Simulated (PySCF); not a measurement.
C3H6BrF, SMILES C[C@H](F)CBr. Atoms are numbered in the order given.

```xyz
11

C     -2.1700    -0.1147    -0.2319
C     -1.0220    -1.0498     0.0850
F     -1.4742    -2.0400     0.9575
C      0.1614    -0.3977     0.7882
Br     1.1078     0.8550    -0.3847
H     -1.8496     0.6668    -0.9354
H     -2.9998    -0.6784    -0.6825
H     -2.5338     0.3668     0.6895
H     -0.6666    -1.5551    -0.8299
H     -0.1631     0.1695     1.6703
H      0.8901    -1.1601     1.0884
```

Geometry optimised at B3LYP-D3(BJ)/def2-SVP. Other conformers were not sampled.

Computed with B3LYP/def2-TZVP in PySCF.

ESP charges are fitted to the potential on shells at 1.4 to 2.0 van der Waals radii. Atomic charges (e):

```tsv
atom	IAO	meta-Löwdin	ESP fit	Mulliken	Löwdin
C1	-0.42	-0.34	-0.54	-0.33	-0.29
C2	0.20	0.23	[?]	0.16	-0.39
F3	-0.34	-0.33	[?]	-0.25	0.10
C4	-0.29	-0.19	[?]	-0.16	-0.42
Br5	-0.07	-0.10	[?]	-0.13	0.22
H6	0.16	0.13	0.14	0.13	0.13
H7	0.15	0.12	0.14	0.12	0.13
H8	0.14	0.11	0.16	0.11	0.13
H9	0.14	0.11	0.02	0.08	0.14
H10	0.16	0.13	0.25	0.13	0.13
H11	0.17	0.14	0.24	0.14	0.13
```

**Question.** Fill in the missing entries. (Estimate from the structure and the level; the computed values follow.)

**Answer.** 
- C2, ESP fit: 0.57
- F3, ESP fit: -0.30
- C4, ESP fit: -0.60
- Br5, ESP fit: -0.09

Computed Mayer and Wiberg (Löwdin basis) orders of the bonds:
```tsv
bond	Mayer	Wiberg
C1–C2	0.97	1.28
C2–F3	0.98	1.58
C2–C4	0.97	1.23
C4–Br5	1.03	1.51
C1–H6	0.95	0.89
C1–H7	0.97	0.90
C1–H8	0.96	0.90
C2–H9	0.96	0.83
C4–H10	0.95	0.88
C4–H11	0.96	0.88
```
